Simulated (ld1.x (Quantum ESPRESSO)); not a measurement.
# Pseudopotential generation for bromine (Br): RRKJ, LDA (PZ), scalar-relativistic.

ld1.x (Quantum ESPRESSO) 7.5 was run on this input:

```
&input
   title='Br', zed=35., rel=1, dft='PZ', iswitch=3,
   config='[Ar] 3d10 4s2 4p5',
   nld=3, rlderiv=1.35, eminld=-7.0, emaxld=5.0, deld=0.02
 /
 &inputp
   pseudotype=2, tm=.false., rho0=0.001, lloc=0,
   nlcc=.false.,
   file_pseudopw='Br.UPF', file_wfcaegen='ae.wfc', file_wfcncgen='nc.wfc', file_beta='beta', file_chi='chi'
 /
3
4P  2  1   5.00   0.00  1.25  1.25  0.0
3D  3  2  10.00   0.00  0.80  0.80  0.0
4S  1  0   2.00   0.00  1.15  1.15  0.0
 &test
   configts(1)='3d10 4s2 4p5'
 /
```

Command:

```bash
ld1.x < Br.in > Br.out
```

The program printed (shortened: banner, matrices, multipoles, cross overlaps and the repeated all-electron block are left out):

```
Program LD1 v.7.5
     --------------------------- All-electron run ----------------------------

     Br
     scalar relativistic calculation

     atomic number is 35.00
     dft =PZ   lsd =0 sic =0 latt =0  beta=0.20 tr2=1.0E-14
     Exchange-correlation= PZ
                           (   1   1   0   0   0   0   0)
     mesh =1213 r(mesh) =  98.95369 a.u. xmin = -7.00 dx = 0.01250
     1 Ry =  13.60569312 eV, c = 137.03599908

     n l     nl                  e(Ry)          e(Ha)          e(eV)
     1 0     1S 1( 2.00)      -977.2341      -488.6170    -13295.9467
     2 0     2S 1( 2.00)      -127.1934       -63.5967     -1730.5538
     2 1     2P 1( 6.00)      -112.2959       -56.1479     -1527.8629
     3 0     3S 1( 2.00)       -17.4337        -8.7168      -237.1972
     3 1     3P 1( 6.00)       -12.7307        -6.3654      -173.2106
     3 2     3D 1(10.00)        -4.9245        -2.4622       -67.0010
     4 0     4S 1( 2.00)        -1.4936        -0.7468       -20.3216
     4 1     4P 1( 5.00)        -0.5885        -0.2943        -8.0071

     final scf error:  6.0E-15 reached in  28 iterations

     Etot =   -5206.226989 Ry,   -2603.113494 Ha,  -70834.326738 eV

     Ekin =    5317.054446 Ry,    2658.527223 Ha,   72342.211109 eV
     Encl =  -12560.638682 Ry,   -6280.319341 Ha, -170896.195341 eV
     Eh   =    2214.838554 Ry,    1107.419277 Ha,   30134.413688 eV
     Exc  =    -177.481307 Ry,     -88.740653 Ha,   -2414.756194 eV

     normalization and overlap integrals

     s(1S/1S) =  1.000000  <r> =   0.0428  <r2> =    0.0025  r(max) =   0.0279
     s(2S/2S) =  1.000000  <r> =   0.1898  <r2> =    0.0425  r(max) =   0.1604
     s(2P/2P) =  1.000000  <r> =   0.1656  <r2> =    0.0336  r(max) =   0.1280
     s(3S/3S) =  1.000000  <r> =   0.5526  <r2> =    0.3514  r(max) =   0.4817
     s(3P/3P) =  1.000000  <r> =   0.5649  <r2> =    0.3741  r(max) =   0.4817
     s(3D/3D) =  1.000000  <r> =   0.5909  <r2> =    0.4336  r(max) =   0.4305
     s(4S/4S) =  1.000000  <r> =   1.6700  <r2> =    3.2062  r(max) =   1.4115
     s(4P/4P) =  1.000000  <r> =   2.1030  <r2> =    5.2253  r(max) =   1.6606

     ------------------------ End of All-electron run ------------------------

     --------------------- Generating NC pseudopotential ---------------------

      Generating local pot.: lloc=0, matching radius rcloc =   1.1500

      Wfc   4P  rcut= 1.246  Estimated cut-off energy=      108.84 Ry
      This function has    0 nodes for 0 < r <    1.246

      Wfc   3D  rcut= 0.794  Estimated cut-off energy=      372.54 Ry
      This function has    0 nodes for 0 < r <    0.794

     ------------------- End of pseudopotential generation -------------------

     Computing logarithmic derivative in   1.35110

       Warning: n=3, l=2 expected 0 nodes, found 1
       Setting wfc to zero for this iteration
       (This warning will only be printed once per wavefunction)

     Computing logarithmic derivative in   1.35110
     Computing the partial wave expansion
       no projector for channel:   0
     R is outside the sphere for l=    1 j= 0.00
     R is outside the sphere for l=    2 j= 0.00

     ---------------------- Testing the pseudopotential ----------------------

     Br
     scalar relativistic calculation

     atomic number is 35.00   valence charge is 17.00
     dft =PZ   lsd =0 sic =0 latt =0  beta=0.20 tr2=1.0E-14
     mesh =1213 r(mesh) =  98.95369 xmin = -7.00 dx = 0.01250

     n l     nl             e AE (Ry)        e PS (Ry)    De AE-PS (Ry)
     3 2     3D   1(10.00)       -4.92448       -4.92449        0.00001
     1 0     4S   1( 2.00)       -1.49361       -1.49360       -0.00000
     2 1     4P   1( 5.00)       -0.58851       -0.58851       -0.00000

     eps = 9.5E-15  iter = 18

     Etot =   -5206.226989 Ry,   -2603.113494 Ha,  -70834.326738 eV
     Etotps =  -301.060186 Ry,    -150.530093 Ha,   -4096.132507 eV

     Ekin =     360.073824 Ry,     180.036912 Ha,    4899.053957 eV
     Encl =    -490.873588 Ry,    -245.436794 Ha,   -6678.675404 eV
     Ehrt =     255.438771 Ry,     127.719386 Ha,    3475.421534 eV
     Ecxc =     -30.178043 Ry,     -15.089022 Ha,    -410.593197 eV
     Epseu=    -395.521150 Ry,    -197.760575 Ha,   -5381.339397 eV

     ---------------------- End of pseudopotential test ----------------------
```

Note: ghost state, extra bound levels that the all-electron valence spectrum of the same l lacks: p at -42.9 eV. A true bound ghost makes a file unfit for plane-wave use.

Generation and configuration tests took about 3.7 s on one core of a shared server CPU.

Transferability test of the new file with ld1.x, input:

```
&input
   title='Br', zed=35., rel=1, dft='PZ', iswitch=2,
   config='[Ar] 3d10 4s2 4p5'
 /
 &test
   file_pseudo='Br.UPF', nconf=10,
   configts(1)='3d10 4s2 4p5',
   configts(2)='3d10 4s2 4p4',
   configts(3)='3d10 4s2 4p3',
   configts(4)='3d10 4s2 4p2',
   configts(5)='3d9 4s2 4p6',
   configts(6)='3d9 4s2 4p5',
   configts(7)='3d10 4s2 4p1',
   configts(8)='3d10 4s2 4p5.3',
   configts(9)='3d10 4s2 4p5', lsdts(9)=1,
   configts(10)='3d10 4s2 4p4', lsdts(10)=1
 /
```

```bash
ld1.x < Br.test.in > Br.test.out
```

Pseudopotential blocks of its output, shortened (energy terms left out; the distinct warnings before each block abridged to one line each):

```
     Warning: n=3, l=2 expected 0 nodes, found 1
     ---------------------- Testing the pseudopotential ----------------------

     n l     nl             e AE (Ry)        e PS (Ry)    De AE-PS (Ry)
     3 2     3D   1(10.00)       -4.92448       -4.92449        0.00001
     1 0     4S   1( 2.00)       -1.49361       -1.49360       -0.00000
     2 1     4P   1( 5.00)       -0.58851       -0.58851       -0.00000

     eps = 9.8E-15  iter = 17

     Etot =   -5206.226989 Ry,   -2603.113494 Ha,  -70834.326738 eV
     Etotps =  -301.060183 Ry,    -150.530092 Ha,   -4096.132466 eV

     ---------------------- End of pseudopotential test ----------------------

          ---------------------- Testing the pseudopotential ----------------------

     n l     nl             e AE (Ry)        e PS (Ry)    De AE-PS (Ry)
     3 2     3D   1(10.00)       -5.74765       -5.76013        0.01248  !
     1 0     4S   1( 2.00)       -2.24847       -2.25186        0.00340
     2 1     4P   1( 4.00)       -1.29619       -1.29813        0.00194

     eps = 2.1E-15  iter = 13

     Etot =   -5205.292947 Ry,   -2602.646473 Ha,  -70821.618450 eV
     Etotps =  -300.125021 Ry,    -150.062511 Ha,   -4083.408937 eV
     dEtot_ae =       0.934042 Ry
     dEtot_ps =       0.935162 Ry,   Delta E=      -0.001120 Ry

     ---------------------- End of pseudopotential test ----------------------

          ---------------------- Testing the pseudopotential ----------------------

     n l     nl             e AE (Ry)        e PS (Ry)    De AE-PS (Ry)
     3 2     3D   1(10.00)       -6.69400       -6.71342        0.01941  !
     1 0     4S   1( 2.00)       -3.09196       -3.09880        0.00684  !
     2 1     4P   1( 3.00)       -2.08969       -2.09292        0.00323

     eps = 7.0E-15  iter = 16

     Etot =   -5203.606627 Ry,   -2601.803313 Ha,  -70798.674895 eV
     Etotps =  -298.435634 Ry,    -149.217817 Ha,   -4060.423655 eV
     dEtot_ae =       2.620362 Ry
     dEtot_ps =       2.624549 Ry,   Delta E=      -0.004187 Ry

     ---------------------- End of pseudopotential test ----------------------

          ---------------------- Testing the pseudopotential ----------------------

     n l     nl             e AE (Ry)        e PS (Ry)    De AE-PS (Ry)
     3 2     3D   1(10.00)       -7.74383       -7.75743        0.01360  !
     1 0     4S   1( 2.00)       -4.00545       -4.01331        0.00786  !
     2 1     4P   1( 2.00)       -2.95199       -2.95300        0.00101

     eps = 2.5E-15  iter = 14

     Etot =   -5201.091420 Ry,   -2600.545710 Ha,  -70764.453772 eV
     Etotps =  -295.917425 Ry,    -147.958713 Ha,   -4026.161679 eV
     dEtot_ae =       5.135568 Ry
     dEtot_ps =       5.142758 Ry,   Delta E=      -0.007190 Ry

     ---------------------- End of pseudopotential test ----------------------

          ---------------------- Testing the pseudopotential ----------------------

     n l     nl             e AE (Ry)        e PS (Ry)    De AE-PS (Ry)
     3 2     3D   1( 9.00)       -5.83365       -6.11306        0.27941  !
     1 0     4S   1( 2.00)       -1.65612       -1.69579        0.03966  !
     2 1     4P   1( 6.00)       -0.68385       -0.68920        0.00535  !

     eps = 3.2E-15  iter = 21

     Etot =   -5201.488679 Ry,   -2600.744339 Ha,  -70769.858745 eV
     Etotps =  -296.182974 Ry,    -148.091487 Ha,   -4029.774653 eV
     dEtot_ae =       4.738310 Ry
     dEtot_ps =       4.877209 Ry,   Delta E=      -0.138899 Ry

     ---------------------- End of pseudopotential test ----------------------

          ---------------------- Testing the pseudopotential ----------------------

     n l     nl             e AE (Ry)        e PS (Ry)    De AE-PS (Ry)
     3 2     3D   1( 9.00)       -6.69407       -6.96988        0.27580  !
     1 0     4S   1( 2.00)       -2.44625       -2.48898        0.04274  !
     2 1     4P   1( 5.00)       -1.42985       -1.43314        0.00329

     eps = 5.8E-15  iter = 21

     Etot =   -5200.439747 Ry,   -2600.219874 Ha,  -70755.587305 eV
     Etotps =  -295.129225 Ry,    -147.564612 Ha,   -4015.437663 eV
     dEtot_ae =       5.787242 Ry
     dEtot_ps =       5.930959 Ry,   Delta E=      -0.143717 Ry

     ---------------------- End of pseudopotential test ----------------------

          ---------------------- Testing the pseudopotential ----------------------

     n l     nl             e AE (Ry)        e PS (Ry)    De AE-PS (Ry)
     3 2     3D   1(10.00)       -8.88470       -8.87343       -0.01128  !
     1 0     4S   1( 2.00)       -4.97632       -4.97990        0.00358
     2 1     4P   1( 1.00)       -3.87099       -3.86273       -0.00827  !

     eps = 8.9E-15  iter = 13

     Etot =   -5197.684761 Ry,   -2598.842381 Ha,  -70718.103813 eV
     Etotps =  -292.513048 Ry,    -146.256524 Ha,   -3979.842762 eV
     dEtot_ae =       8.542227 Ry
     dEtot_ps =       8.547136 Ry,   Delta E=      -0.004908 Ry

     ---------------------- End of pseudopotential test ----------------------

          ---------------------- Testing the pseudopotential ----------------------

     n l     nl             e AE (Ry)        e PS (Ry)    De AE-PS (Ry)
     3 2     3D   1(10.00)       -4.70648       -4.70282       -0.00366
     1 0     4S   1( 2.00)       -1.28912       -1.28841       -0.00072
     2 1     4P   1( 5.30)       -0.39710       -0.39671       -0.00039

     eps = 6.5E-15  iter = 16

     Etot =   -5206.374526 Ry,   -2603.187263 Ha,  -70836.334085 eV
     Etotps =  -301.207693 Ry,    -150.603846 Ha,   -4098.139434 eV
     dEtot_ae =      -0.147537 Ry
     dEtot_ps =      -0.147509 Ry,   Delta E=      -0.000028 Ry

     ---------------------- End of pseudopotential test ----------------------

          ---------------------- Testing the pseudopotential ----------------------

     n l     nl             e AE (Ry)        e PS (Ry)    De AE-PS (Ry)
     3 2     3D   1( 5.00)       -4.92715       -4.92695       -0.00021
     1 0     4S   1( 1.00)       -1.51583       -1.51644        0.00061
     2 1     4P   1( 3.00)       -0.60906       -0.60937        0.00031
     3 2     3D   2( 5.00)       -4.91822       -4.91700       -0.00122
     1 0     4S   2( 1.00)       -1.46743       -1.46642       -0.00101
     2 1     4P   2( 2.00)       -0.56451       -0.56396       -0.00055

     eps = 7.5E-15  iter = 16

     Etot =   -5206.238111 Ry,   -2603.119055 Ha,  -70834.478057 eV
     Etotps =  -301.071522 Ry,    -150.535761 Ha,   -4096.286743 eV
     dEtot_ae =      -0.011122 Ry
     dEtot_ps =      -0.011339 Ry,   Delta E=       0.000217 Ry

     ---------------------- End of pseudopotential test ----------------------

          ---------------------- Testing the pseudopotential ----------------------

     n l     nl             e AE (Ry)        e PS (Ry)    De AE-PS (Ry)
     3 2     3D   1( 5.00)       -5.75069       -5.76031        0.00961  !
     1 0     4S   1( 1.00)       -2.29507       -2.29936        0.00429
     2 1     4P   1( 3.00)       -1.34073       -1.34337        0.00263
     3 2     3D   2( 5.00)       -5.73052       -5.73910        0.00858  !
     1 0     4S   2( 1.00)       -2.18443       -2.18467        0.00025
     2 1     4P   2( 1.00)       -1.23542       -1.23508       -0.00034

     eps = 9.3E-15  iter = 25

     Etot =   -5205.345138 Ry,   -2602.672569 Ha,  -70822.328553 eV
     Etotps =  -300.178706 Ry,    -150.089353 Ha,   -4084.139356 eV
     dEtot_ae =       0.881850 Ry
     dEtot_ps =       0.881477 Ry,   Delta E=       0.000373 Ry

     ---------------------- End of pseudopotential test ----------------------
```
